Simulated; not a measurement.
All-electron atom: Cm2+ in [Rn] 5f8 (the NIST ground configuration). All-electron calculation, Dirac Kohn-Sham, PBE, spin-unpolarised, spherical densities, point nucleus; open shells are shared between the two j in proportion to 2j + 1. Program: a radial shooting solver on a logarithmic mesh with Libxc functionals.

Unscreened Slater integrals over Kohn-Sham orbitals (eV). Large and small components are both included.

integral          value
F0(5f7/2,5f7/2)  19.288
F2(5f7/2,5f7/2)  9.3550
F4(5f7/2,5f7/2)  6.0346
F6(5f7/2,5f7/2)  4.4045
F0(5f7/2,5f5/2)  19.609
F2(5f7/2,5f5/2)  9.5274
F4(5f7/2,5f5/2)  6.1521
G2(5f7/2,5f5/2)  9.5145
G4(5f7/2,5f5/2)  6.1455
G6(5f7/2,5f5/2)  4.4882
F0(5f7/2,6p3/2)  15.479
F2(5f7/2,6p3/2)  6.8035
G2(5f7/2,6p3/2)  4.6195
G4(5f7/2,6p3/2)  3.3620
F0(5f7/2,6p1/2)  17.212
G4(5f7/2,6p1/2)  4.4419
F0(5f5/2,5f5/2)  19.944
F2(5f5/2,5f5/2)  9.7163
F4(5f5/2,5f5/2)  6.2826
F0(5f5/2,6p3/2)  15.632
F2(5f5/2,6p3/2)  6.7602
G2(5f5/2,6p3/2)  4.4438
G4(5f5/2,6p3/2)  3.2569
F0(5f5/2,6p1/2)  17.422
G2(5f5/2,6p1/2)  6.0950
F0(6p3/2,6p3/2)  13.808
F2(6p3/2,6p3/2)  7.5371
F0(6p3/2,6p1/2)  14.789
G2(6p3/2,6p1/2)  7.5005
F0(6p1/2,6p1/2)  16.118

The run behind this needed 0.18 s of wall time on one thread (processor not recorded).
